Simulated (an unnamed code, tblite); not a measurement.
Cost and result up the ladder for In(NCMe)H3 (C₂H₆InN) (10 atoms). Charge 0, multiplicity 1. Geometry: PBE-D4/def2-SVP.

```xyz
10

In   -0.521   -2.545    0.703
N    -0.045   -0.239    0.074
C     0.179    0.863   -0.234
C     0.457    2.235   -0.619
H     1.058    2.737    0.165
H    -0.491    2.793   -0.754
H     1.022    2.257   -1.572
H    -1.388   -2.936   -0.767
H    -1.427   -2.140    2.146
H     1.157   -3.025    0.857
```

The unnamed code on 4 threads of Arm Neoverse V1 on a shared host; xTB runs through tblite. Times are rough, summed over both states, and most runs start from the orbitals of an earlier one. PBE0-D4/def2-TZVP serves as the yardstick here, not as an exact answer. The other state is a triplet.

In the def2 sets In takes a core potential; there is no spin–orbit coupling. The xTB rows come from tblite.

Run but left out: PBE-D4/def2-TZVP (triplet: an occupied level 0.13 eV above an empty one).

xTB has no spin-polarisation term.

| level | functions | wall time | vertical triplet (eV) | difference from PBE0-D4/def2-TZVP (eV) |
| --- | --- | --- | --- | --- |
| GFN2-xTB | 27 | – | 5.21 | -0.39 |
| GFN1-xTB | 33 | – | 5.90 | 0.30 |
| PBE0-D4/def2-TZVP | 179 | 13 s | 5.60 | 0.00 |
| r2SCAN-D4/def2-TZVP | 179 | 21 s | 5.46 | -0.14 |
